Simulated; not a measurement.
Polarisability of neutral rubidium, [Kr] 5s1, at imaginary frequency. Calculated with a radial shooting solver on a logarithmic mesh with Libxc functionals: non-relativistic Kohn-Sham, LB94 model potential, spin-polarised, spherical densities, point nucleus; open shells are filled with parallel spins first (spin-orbit coupling, left out, can overturn this in heavy ions); relativity is left out, which matters for an element this heavy. Response by self-consistent Sternheimer equations with the Hartree and adiabatic LDA kernel.

| w (hartree) | alpha1(iw) (bohr^3) | alpha2(iw) (bohr^5) |
|---|---|---|
| 0.00266 | 205.3 | 5079 |
| 0.0143 | 198.1 | 4914 |
| 0.0360 | 166.0 | 4188 |
| 0.0697 | 110.3 | 2936 |
| 0.118 | 62.15 | 1780 |
| 0.186 | 34.43 | 1002 |
| 0.280 | 20.47 | 544.4 |
| 0.413 | 13.20 | 292.3 |
| 0.605 | 8.814 | 156.6 |
| 0.892 | 5.694 | 82.95 |
| 1.35 | 3.339 | 42.06 |
| 2.12 | 1.705 | 19.26 |
| 3.59 | 0.7441 | 7.368 |
| 6.94 | 0.2709 | 2.103 |
| 17.5 | 0.06535 | 0.3499 |

Static values: alpha1 = 205.6 bohr^3 (30.46 angstrom^3; uncoupled 243.8), alpha2 = 5085 bohr^5, alpha3 = 125800 bohr^7. C6 = 2493, C8 = 319000, triple-dipole C9 = 367800 atomic units. One-pole (London) frequency 4 C6 / (3 alpha1^2) = 0.079 hartree, against 0.176 for minus the highest occupied eigenvalue. Recommended static value: 319.8 bohr^3 (Schwerdtfeger and Nagle, 2023 table).

The calculation behind this took 3.3 s (wall time) on one thread (processor not recorded).
